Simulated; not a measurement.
Task: Name a neutral molecule of Al, C, O, Si and H with HOMO–LUMO gap (PBE/def2-TZVPP) between 4.05 and 4.35 eV and HOMO–LUMO gap (B3LYP/def2-TZVPP) between 5.75 and 6.05 eV (PBE0-D4/def2-TZVP geometry).

Result: `C[O][Al]([CH3])[SiH3]` (4.24 eV, 5.78 eV). Other molecules can fit too; these were computed, each in one conformer that needn't be the lowest.

B3LYP here is the variant with VWN-RPA as its local correlation; programs differ in this.

Wall-clock time of a run on this molecule: PBE0-D4/def2-TZVP vibrational analysis, 3.8 min. It ran on 4 threads of Intel Xeon Platinum 8259CL. Shared host; development build.
